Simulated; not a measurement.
The numbers below are computed, except where a source is named.
Species: U+. Configuration: [Rn] 5f3 7s2.

Level of theory: scalar-relativistic Kohn-Sham, PBE, spin-polarised, spherical densities, point nucleus; open shells are filled with parallel spins first (spin-orbit coupling, left out, can overturn this in heavy ions) (a radial shooting solver on a logarithmic mesh with Libxc functionals).

Energy parts (hartree):
part                       energy
total                 -27978.9089
kinetic                32951.4833
electron-nucleus      -70845.9443
Hartree                10387.2321
exchange-correlation    -471.6800

Orbitals (lengths in bohr, moments of r in powers of bohr; <r^-3> diverges for s and p1/2):
\begin{tabular}{lrrrrrr}
orbital & occ. & eigenvalue (hartree) & <1/r> & <r> & <r^-3> & <r^2> \\ \hline
1s up & 1 & -4267.263 & 123.1 & 0.01363 & - & 0.0002612 \\
1s down & 1 & -4267.263 & 123.1 & 0.01363 & - & 0.0002612 \\
2s up & 1 & -798.0780 & 28.98 & 0.05726 & - & 0.003904 \\
2s down & 1 & -798.0778 & 28.98 & 0.05726 & - & 0.003904 \\
2p up & 3 & -662.5832 & 24.15 & 0.05340 & 47540 & 0.003497 \\
2p down & 3 & -662.5831 & 24.15 & 0.05340 & 47540 & 0.003497 \\
3s up & 1 & -201.7018 & 10.68 & 0.1478 & - & 0.02501 \\
3s down & 1 & -201.6923 & 10.68 & 0.1478 & - & 0.02501 \\
3p up & 3 & -164.1105 & 9.319 & 0.1521 & 11530 & 0.02686 \\
3p down & 3 & -164.1006 & 9.319 & 0.1521 & 11530 & 0.02685 \\
3d up & 5 & -131.6223 & 8.647 & 0.1384 & 1280 & 0.02237 \\
3d down & 5 & -131.6147 & 8.647 & 0.1383 & 1281 & 0.02236 \\
4s up & 1 & -51.60139 & 4.657 & 0.3201 & - & 0.1155 \\
4s down & 1 & -51.59513 & 4.656 & 0.3201 & - & 0.1156 \\
4p up & 3 & -39.32872 & 4.093 & 0.3449 & 3031 & 0.1350 \\
4p down & 3 & -39.32357 & 4.092 & 0.3449 & 3030 & 0.1350 \\
4d up & 5 & -27.01670 & 3.697 & 0.3580 & 306.7 & 0.1474 \\
4d down & 5 & -27.01111 & 3.697 & 0.3580 & 306.6 & 0.1474 \\
4f up & 7 & -13.96802 & 3.353 & 0.3546 & 68.44 & 0.1473 \\
4f down & 7 & -13.95896 & 3.353 & 0.3546 & 68.43 & 0.1472 \\
5s up & 1 & -11.68296 & 2.095 & 0.6674 & - & 0.4976 \\
5s down & 1 & -11.65119 & 2.099 & 0.6665 & - & 0.4962 \\
5p up & 3 & -7.90109 & 1.805 & 0.7521 & 712.9 & 0.6345 \\
5p down & 3 & -7.85770 & 1.810 & 0.7507 & 716.9 & 0.6322 \\
5d up & 5 & -3.93071 & 1.495 & 0.8845 & 58.53 & 0.8882 \\
5d down & 5 & -3.87438 & 1.499 & 0.8824 & 59.00 & 0.8844 \\
5f up & 3 & -0.41679 & 0.9256 & 1.444 & 5.562 & 2.574 \\
5f down & 0 & -0.35728 & 0.9118 & 1.482 & 5.436 & 2.750 \\
6s up & 1 & -2.05857 & 0.8984 & 1.466 & - & 2.398 \\
6s down & 1 & -1.99553 & 0.8936 & 1.473 & - & 2.422 \\
6p up & 3 & -1.14338 & 0.7175 & 1.799 & 117.4 & 3.636 \\
6p down & 3 & -1.09401 & 0.7092 & 1.818 & 113.7 & 3.715 \\
7s up & 1 & -0.36915 & 0.3423 & 3.664 & - & 15.00 \\
7s down & 1 & -0.35820 & 0.3359 & 3.727 & - & 15.51 \\
\end{tabular}

The highest occupied level is 7s down at -9.747 eV. For comparison, the ionisation energy in NIST's Atomic Spectra Database is 11.6 eV (measured). In exact Kohn-Sham theory the highest level is minus the ionisation energy, but local and semilocal functionals leave it too shallow, through self-interaction and a potential that decays too fast; potentials with the right tail come closer.

Run time: the calculation behind this needed 0.29 s on one thread (processor not recorded).
